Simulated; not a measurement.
All-electron atom: Hf4+ in [Kr] 4d10 4f14 5s1.5 5p6 6p0.5 (fractional occupations, a model configuration). All-electron calculation, scalar-relativistic Kohn-Sham, BP86, spin-polarised, spherical densities, point nucleus; open shells are filled with parallel spins first (spin-orbit coupling, left out, can overturn this in heavy ions). Program: a radial shooting solver on a logarithmic mesh with Libxc functionals.

Unscreened Slater integrals over Kohn-Sham orbitals (eV). They are taken over the spin-up orbitals.

integral     value
F0(6p,6p)   8.1031
F2(6p,6p)   4.4685
F0(6p,4f)   10.704
F2(6p,4f)   1.5762
G2(6p,4f)  0.43139
G4(6p,4f)  0.39560
F0(6p,5p)   10.057
F2(6p,5p)   2.8665
G0(6p,5p)  0.57870
G2(6p,5p)  0.80402
F0(6p,5s)   10.240
G1(6p,5s)  0.96420
F0(4f,4f)   37.910
F2(4f,4f)   18.034
F4(4f,4f)   11.316
F6(4f,4f)   8.1411
F0(4f,5p)   22.965
F2(4f,5p)   7.6115
G2(4f,5p)   3.6568
G4(4f,5p)   2.8877
F0(4f,5s)   25.749
G3(4f,5s)   4.4191
F0(5p,5p)   18.982
F2(5p,5p)   10.289
F0(5p,5s)   20.249
G1(5p,5s)   13.564
F0(5s,5s)   21.902

Derived for the open shells (J is the average intra-shell exchange parameter used in DFT+U). 6p: J = F2/5 = 0.8937 eV.

Timing: the calculation behind this took 0.34 s on one thread (processor not recorded).
